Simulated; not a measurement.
The numbers below are computed, except where a source is named.
Species: Sc2+. Configuration: [Ar] 3d0.75 4s0.25 (fractional occupations, a model configuration).

Code: a radial shooting solver on a logarithmic mesh with Libxc functionals. Model: Dirac Kohn-Sham, PBE, spin-unpolarised, spherical densities, finite nucleus; open shells are shared between the two j in proportion to 2j + 1; Fermi nuclear charge, rms radius 3.5459 fm.

Energy parts (Ry):
part                       energy
total                 -1526.63482
kinetic                1540.11662
electron-nucleus      -3605.17199
Hartree                 615.43493
exchange-correlation    -77.01437

Orbitals (lengths in bohr, moments of r in powers of bohr; <r^-3> diverges for s and p1/2; r(90%) holds 90 % of the orbital's charge):
orbital  occ.  eigenvalue (Ry)  r(90%)   <1/r>  <r^-3>
1s1/2       2        -324.4057   0.130   20.77       -
2s1/2       2        -36.11683   0.534   4.307       -
2p1/2       2        -30.01880   0.504   4.235       -
2p3/2       4        -29.67761   0.508   4.186   220.0
3s1/2       2         -5.27890    1.60   1.311       -
3p1/2       2         -3.72283    1.77   1.189       -
3p3/2       4         -3.68478    1.78   1.179   24.70
3d3/2     0.3         -1.40148    2.60  0.8573   1.700
3d5/2    0.45         -1.39870    2.60  0.8555   1.684
4s1/2    0.25         -1.20764    4.45  0.4310       -
4p1/2       0         -0.90382    5.23  0.3660       -
4p3/2       0         -0.89956    5.25  0.3643   2.774

The highest occupied level is 4s1/2 at -16.431 eV. The density falls to 0.001 e/bohr^3 at r = 3.36 bohr. Summed over all electrons, <r^2> = 17.94 bohr^2, which gives a Langevin (diamagnetic) susceptibility term of -14.2 x 10^-6 cm^3/mol. The electron density at the nucleus is 7258 e/bohr^3.

The calculation behind this took 0.08 s (wall time) on one thread (processor not recorded).
